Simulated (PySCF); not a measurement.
Gas-phase equilibrium of 1 mol NH3, 0.2 mol H2 at 1600 K and 0.133 bar, among 8 species (NH, N2, H, H2, N2H2, N, NH3, NH2). Only gases are allowed; each row takes one source of thermochemistry for all species, and Cantera finds the minimum.

Method: PySCF energies plus ideal-gas RRHO corrections (1 bar). The comparison is the NASA 1993 polynomial table, which mixes measured and estimated data. † marks an energy on the PBE0/def2-TZVP geometry and frequencies; other levels use their own. CCSD(T) freezes the core. 6-31G* has spherical d functions here. Open shells (unrestricted) among the columns below: H (multiplicity 2); the rest are closed-shell singlets. B3LYP is the form with VWN-RPA correlation. CCSD(T) isn't extrapolated to the basis-set limit. The harmonic model lacks anharmonicity and excited electronic states, which grow with temperature; levels with a mode under 35 cm⁻¹ are left out.

Molecules larger than those listed are left out. Table species left out: N2H4.

Mole fractions:

```tsv
thermochemistry	x H2	x N2	x H	x NH3
table	0.77	0.23	0.00013	2.0e-6
B3LYP/6-31G*	0.77	0.23	0.00013	3.6e-7
BLYP/def2-TZVP†	0.77	0.23	0.00014	4.4e-7
CCSD(T)/def2-TZVPP†	0.77	0.23	0.00016	1.2e-6
PBE0/def2-SVP†	0.77	0.23	0.00043	6.5e-6
LDA/def2-TZVP†	0.77	0.23	7.9e-5	7.7e-5
ωB97X-V/def2-TZVP†	0.77	0.23	0.00019	1.9e-6
```
The most sensitive of these is NH3: it spans a factor of 10^2.3 over these rows; at this temperature one factor of ten is RT ln 10 = 31 kJ/mol.
